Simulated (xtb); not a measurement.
Input for xtb:
```
$ xtb mol.xyz --gfn 0 --chrg -1 --etemp 5000 --json

# file mol.xyz
4

C      0.01788210    -0.12688834    -1.22755692
C      0.01203885    -0.07902655    -0.00461356
H      0.10093196    -0.67882411    -2.12908504
O     -0.03505720     0.23928919     1.19026348
```

Task: What does this run give for the partial charges in atom order, HOMO-LUMO gap, total energy (a free energy at this electronic temperature)?

Result: 
```
Item                                                                                        Value
-----------------------------------------------------------  ------------------------------------
partial charges in atom order                                C1 -0.64, C2 0.33, H3 0.09, O4 -0.78
HOMO-LUMO gap                                                                             5.48 eV
total energy (a free energy at this electronic temperature)                          -9.452200 Ha
```
